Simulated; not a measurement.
Geometry (Å), basis def2-TZVP:
```xyz
3

Ce     0.13364    -0.03829     0.14980
O      0.72297     0.37649    -1.55944
O     -1.69186    -0.09890     0.47340
```

Output of a run of the program:

```
WARN dft: RAYON_NUM_THREADS=1 ignored (pool sized by the plan → 1); use --threads N
Functional definition: BLYP
integrals: 0.09 GiB planned
1064 factors; their error is unknown
mean field: 0.71 GiB planned
mean field evaluation 1: about -17009.9192 eV, gradient 6.9e1 eV
mean field evaluation 2: about -15071.7143 eV, gradient 9.5e2 eV
mean field evaluation 4: about -15725.2043 eV, gradient 7.8e2 eV
mean field evaluation 8: about -17024.7000 eV, gradient 9.2e-2 eV
mean field evaluation 16: about -17024.7008 eV, gradient 5.3e-2 eV
mean field evaluation 32: about -17017.7231 eV, gradient 4.7e1 eV
mean field evaluation 64: about -17024.6969 eV, gradient 1.2e0 eV
mean field evaluation 96: about -17024.2146 eV, gradient 4.2e0 eV
mean field evaluation 128: about -17023.1552 eV, gradient 3.1e0 eV
mean field evaluation 160: about -17024.6931 eV, gradient 4.3e-1 eV
mean field evaluation 192: about -17015.5163 eV, gradient 1.8e1 eV
mean field -17024.70083655 eV, -625.6462159866 hartree, gradient 7.3e-6 eV, S^2 0.750419; 14 other end points of the search recorded, 0 dependent functions left out
the calculation of the forces begins
reference -17024.70106836 eV, -625.6462245052 hartree; 24, 23 occupied and 131, 132 virtual orbitals, 1064 factors
Total energy: -17024.70106836 eV, -625.6462245052 hartree
Atom 0 at     0.133640    -0.038288     0.149798 Å, force     0.661417    -0.189499     0.741387 eV/Å
Atom 1 at     0.722969     0.376488    -1.559439 Å, force     0.312503     0.221373    -0.912160 eV/Å
Atom 2 at    -1.691859    -0.098898     0.473404 Å, force    -0.973920    -0.031874     0.170772 eV/Å
Dipole moment:     0.018357    -0.005259     0.020576 e Å
```

**Question.** Write an input that produces this run.

**Answer.** Several could match; the one computed here: 
Input:
```yaml
crystal:
  periodic: [false, false, false]
  atoms:
    - {symbol: Ce, position_ang: [0.13363989, -0.03828835, 0.14979796]}
    - {symbol: O, position_ang: [0.72296942, 0.37648830, -1.55943872]}
    - {symbol: O, position_ang: [-1.69185865, -0.09889775, 0.47340352]}
basis:
  gaussian:
    orbitals: def2-TZVP
hamiltonian:
  xc: {name: BLYP}
total_charge: -1
magnetization: {spin_polarized: true, initial_magnetization: 1}
output: {forces: true}
```
